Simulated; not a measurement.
Reaction (substitution at a C–C bond): `C=C(C)C(=O)O` + `[SiH3]S` → `C=C(C)S[SiH3]` + `O=CO`

Calculated with an electronic-structure code (gas phase, PBE0-D4/def2-TZVP geometries, no zero-point term in ΔE). CCSD(T)/CBS is the MP2 limit (def2-TZVPP, def2-QZVPP) plus CCSD(T) − MP2 in def2-TZVPP, frozen cores. This one scheme is used for every species. DFT in def2-TZVPP. B3LYP here is the variant with VWN-RPA as its local correlation; programs differ in this. Each species was taken in one conformer, which may not be the lowest.

`C=C(C)C(=O)O`:

Cartesian coordinates in Å:
```
C -0.585 1.545 -0.273
C -0.102 0.315 -0.131
C 0.492 -0.487 -1.243
C -0.166 -0.281 1.232
O -0.615 0.250 2.213
O 0.347 -1.526 1.265
H -0.574 2.047 -1.234
H -1.002 2.070 0.579
H -0.053 -1.423 -1.388
H 1.527 -0.760 -1.023
H 0.470 0.077 -2.176
H 0.262 -1.827 2.179
```

`[SiH3]S`:

```xyz
6

Si    0.260   -0.387    0.249
S    -0.107    1.598   -0.455
H    -0.816   -0.851    1.161
H     1.544   -0.297    0.983
H     0.384   -1.351   -0.874
H    -1.264    1.288   -1.064
```

`C=C(C)S[SiH3]`:

Z-matrix (Å, degrees):
```
C
C 1 1.492
H 1 1.093 2 110.5
H 1 1.092 2 111.0 3 120.9
H 1 1.094 2 110.7 3 -118.1
S 2 1.793 1 115.1 3 57.8
C 2 1.328 1 124.5 3 -120.6
Si 6 2.130 2 96.4 1 99.6
H 7 1.085 2 120.4 1 -0.7
H 7 1.083 2 121.8 1 179.1
H 8 1.486 6 110.2 2 -52.1
H 8 1.485 6 111.4 2 68.7
H 8 1.485 6 106.6 2 -171.6
```

`O=CO`:

Z-matrix (Å, degrees):
```
C
O 1 1.194
O 1 1.335 2 125.1
H 1 1.099 2 125.1 3 -180.0
H 3 0.969 1 107.3 2 0.0
```

| level | ΔE (kcal/mol) | difference from CCSD(T)/CBS |
| --- | --- | --- |
| PBE-D4 | 7.4 | -1.0 |
| r2SCAN-D4 | 9.4 | 1.0 |
| PBE0-D4 | 8.4 | 0.0 |
| B3LYP-D4 | 8.1 | -0.3 |
| ωB97X-V | 9.3 | 0.9 |
| ωB97M-V | 9.1 | 0.7 |
| B2PLYP | 9.0 | 0.6 |
| PBE | 8.5 | 0.1 |
| r2SCAN | 9.7 | 1.3 |
| PBE0 | 9.4 | 1.0 |
| B3LYP | 9.8 | 1.4 |
| HF/def2-TZVPP | 11.5 | 3.1 |
| MP2/def2-TZVPP | 7.3 | -1.1 |
| SCS-MP2/def2-TZVPP | 7.8 | -0.6 |
| CCSD/def2-TZVPP | 9.5 | 1.1 |
| CCSD(T)/def2-TZVPP | 8.9 | 0.5 |
| HF/def2-QZVPP | 11.5 | 3.1 |
| MP2/def2-QZVPP | 7.0 | -1.4 |
| SCS-MP2/def2-QZVPP | 7.5 | -0.9 |
| HF/CBS(def2) | 11.4 | 3.0 |
| MP2/CBS(def2) | 6.9 | -1.5 |
| CCSD/CBS(def2) | 9.0 | 0.6 |
| CCSD(T)/CBS | 8.4 | 0 |

Largest T1 diagnostic among the species: 0.016.

From PBE to PBE0 (25 % exact exchange), in def2-TZVPP and without D4, ΔE moves by +0.9 kcal/mol. In def2-TZVPP, CCSD(T) changes the Hartree–Fock value by −2.6 kcal/mol (the triples alone add −0.6 kcal/mol) and MP2 changes it by −4.2 kcal/mol. The D4 term adds −1.8 kcal/mol with B3LYP and −1.0 kcal/mol with PBE0; it sums over pairs of atoms, weighted by their polarisabilities, and B3LYP, whose exchange is more repulsive, gets the larger term.

CCSD(T)/CBS has its own doubt, a few kJ/mol and more with outer-core shells, so smaller differences from it don't rank the levels.

Wall-clock times of runs on species here (5 to 13 atoms): PBE-D4/def2-TZVPP single point (4 runs), 1.4 to 3.4 s each on 2 to 4 threads; B3LYP-D4/def2-TZVPP single point (4 runs), 2 to 7.5 s each on 2 to 4 threads; B97M-V/def2-TZVPP single point (3 runs), 3.7 to 4.8 s each on 2 to 4 threads; PBE0-D4/def2-TZVP relaxation (4 runs), 7.5 s to 1.7 min each on 2 to 4 threads; CCSD(T)/def2-TZVPP single point (4 runs), 8 s to 4.2 min each on 2 to 4 threads; CCSD(T)/def2-QZVPP single point, 8 min on 2 threads. They ran on various AMD EPYC, Arm Neoverse and Intel Xeon processors (where recorded). Some hosts were shared, so the times are rough. The program was a development build.
